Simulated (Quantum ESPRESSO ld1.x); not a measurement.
Cu II, configuration [Ar] 3d9.5 4s0.5 (fractional occupations, a model configuration). All-electron calculation, scalar-relativistic Kohn-Sham, LDA (Slater exchange, Perdew-Wang correlation), spin-polarised, spherical densities, point nucleus; open shells are filled with parallel spins first. Program: ld1.x of Quantum ESPRESSO 7.5.

Normalised radial functions P(r) = r R(r), r in bohr:

r           3s up    3p up  4s down
0.002602   0.0939   0.0021   0.0248
0.003389   0.1187   0.0034   0.0313
0.004448   0.1500   0.0056   0.0396
0.005838   0.1875   0.0093   0.0495
0.007602   0.2297   0.0152   0.0607
0.009979   0.2781   0.0249   0.0734
0.0131     0.3279   0.0405   0.0866
0.01706    0.3717   0.0642   0.0981
0.02239    0.4015   0.1016   0.1059
0.02938    0.4003   0.1569   0.1055
0.03826    0.3503   0.2325   0.0921
0.05022    0.2285   0.3348   0.0597
0.06592    0.0247   0.4562   0.0056
0.08584   -0.2374   0.5731  -0.0638
0.1127    -0.5164   0.6518  -0.1370
0.1479    -0.6950   0.6259  -0.1821
0.1926    -0.6447   0.4384  -0.1643
0.2528    -0.2799   0.0510  -0.0607
0.3318     0.3401  -0.4727   0.1076
0.432      0.9553  -0.9543   0.2583
0.5671     1.3030  -1.2263   0.2987
0.7443     1.2189  -1.1711   0.1636
0.977      0.8370  -0.8679  -0.1116
1.272      0.4333  -0.5107  -0.4102
1.67       0.1572  -0.2253  -0.6324
2.192      0.0379  -0.0715  -0.6891
2.854      0.0058  -0.0158  -0.5812
3.746      0.0004  -0.0020  -0.3736
4.917      0.0000  -0.0001  -0.1750
6.403      0.0000  0.0000  -0.0577
8.404      0.0000  0.0000  -0.0114

3s up: eigenvalue -125.96 eV, 2 radial nodes at r = 0.0677, 0.288 bohr, <r> = 0.713 bohr, 90 % of the charge inside 1.07 bohr. 3p up: eigenvalue -83.802 eV, 1 radial node at r = 0.260 bohr, <r> = 0.749 bohr, 90 % of the charge inside 1.16 bohr. 4s down (empty): eigenvalue -12.661 eV, 3 radial nodes at r = 0.0675, 0.281, 0.884 bohr, <r> = 2.51 bohr, 90 % of the charge inside 3.80 bohr.

The calculation behind this needed 1.2 s (wall time) on one thread (processor not recorded).
